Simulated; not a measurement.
Q: These are the eigenvalues of the occupied orbitals of an atom or ion with whole-number occupations (eV). Method: Dirac Kohn-Sham, BLYP, spin-unpolarised, spherical densities, finite nucleus; Fermi nuclear charge, rms radius of each element as measured or else 0.836 A^(1/3) + 0.57 fm; computed with a radial shooting solver on a logarithmic mesh with Libxc functionals.

orbital  eigenvalue
1s1/2     -129975.4
2s1/2     -25961.45
2p1/2     -25160.43
2p3/2     -20416.40
3s1/2     -7795.043
3p1/2     -7424.762
3p3/2     -6311.462
3d3/2     -5725.353
3d5/2     -5504.421
4s1/2     -3087.886
4p1/2     -2917.660
4p3/2     -2597.399
4d3/2     -2327.930
4d5/2     -2267.183
4f5/2     -1922.786
4f7/2     -1905.074

Which element is it, and in what charge state? The configuration may be excited. Open shells, if any, fill j = l - 1/2 first.

A: Z = 96, curium, charge +41: Cm41+ in [Kr] 4d10 4f9. The list shows which subshells hold electrons but not how many an open one holds; the 1s level, -4776.5 hartree, gives Z - s = 97.7 by -(Z - s)^2/2, which with screening and relativity narrows Z to a few neighbours, and the depths of the outer levels then fix element, charge and occupations together.

Run time: the calculation behind this took 0.15 s of wall time on one thread (processor not recorded).
